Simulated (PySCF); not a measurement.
Here is a job for PySCF.
```python
from pyscf import gto, scf

mol = gto.M(
    atom='''
C     1.377485   -0.084532    0.140484
B     0.026495    0.295237   -0.545836
C    -1.386433   -0.015166    0.043839
H     1.608413   -1.117196   -0.130346
H     2.240368    0.510696   -0.157208
H     1.318838   -0.054615    1.231789
H    -1.408602   -0.945623    0.617460
H    -2.199719   -0.057752   -0.680201
H    -1.638091    0.786494    0.741750
''',
    basis='6-31g',
    charge=0,
    spin=1,
    verbose=4,
)

mf = scf.UHF(mol)
mf = mf.density_fit(auxbasis='def2-universal-jkfit')
mf.kernel()
```

Predict the number of basis functions from PySCF with DF-HF/6-31G.

39

Predict the total energy from DF-HF/6-31G.

-103.8195 Eh

Estimate the Mulliken (on the basis functions themselves) charges in atom order that DF-HF/6-31G returns for this input.

C1 -0.77, B2 0.54, C3 -0.77, H4 0.17, H5 0.17, H6 0.16, H7 0.16, H8 0.17, H9 0.17

These values belong to the state on which the SCF converged, which isn't shown to be the lowest.
